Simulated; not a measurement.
Cs (SMILES [Cs]), doublet (core potentials on Cs).

The program was given this input:
Input:
```yaml
crystal:
  periodic: [false, false, false]
  atoms:
    - {symbol: Cs, position_ang: [0.00000000, 0.00000000, 0.00000000]}
basis:
  gaussian:
    orbitals: def2-SVP
hamiltonian:
  xc: hf
magnetization: {spin_polarized: true, initial_magnetization: 1}
```

Q: What does this run give for the <S^2>, number of basis functions, total energy?

A: 
```json
{
 "<S^2>": "0.750",
 "number_of_basis_functions": "24",
 "total_energy": "-19.8552 Eh"
}
```
